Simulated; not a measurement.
AlClH₂O₂, SMILES `[OH][Al]([OH])[Cl]`. The species carries charge 0 and has multiplicity 1.

| atom | x (Å) | y (Å) | z (Å) |
| --- | --- | --- | --- |
| O1 | 0.695 | 1.463 | 0.250 |
| Al2 | 0.049 | -0.068 | 0.002 |
| O3 | -1.604 | -0.198 | -0.269 |
| Cl4 | 1.270 | -1.766 | 0.026 |
| H5 | 1.626 | 1.608 | 0.409 |
| H6 | -2.036 | -1.038 | -0.418 |

List the harmonic frequencies (cm⁻¹, unscaled) at PBE0-D4/def2-TZVP. (An estimate is asked.)

The calculation gave: 179, 220, 261, 309, 363, 484, 621, 675, 819, 974, 3969, 3969.

Is this a minimum?

Yes, all 12 modes are real.

Give the ideal-gas thermochemistry at 298.15 K and 1 bar (rigid rotor, harmonic oscillator; point group C2v, symmetry number 2).

Zero-point energy 76.8 kJ/mol; H(298) − E = 94.5 kJ/mol; entropy 312.9 J/(mol·K), of which translation 165.8, rotation 104.6, vibration 42.6; G(298) − E = 1.2 kJ/mol.

And at 400, 500, 600, 800 and 1000 K?


```tsv
T (K)	H − E (kJ/mol)	S (J/mol/K)	G − E (kJ/mol)
400	103.9	339.9	-32.1
500	113.9	362.1	-67.2
600	124.3	381.1	-104.4
800	146.0	412.3	-183.8
1000	168.5	437.4	-268.9
```

Wall-clock times of runs on this molecule (6 atoms): PBE0-D4/def2-TZVP relaxation, 16 s; PBE0-D4/def2-TZVP vibrational analysis, 94 s. They ran on 2 threads (processor not recorded). The program was a development build.
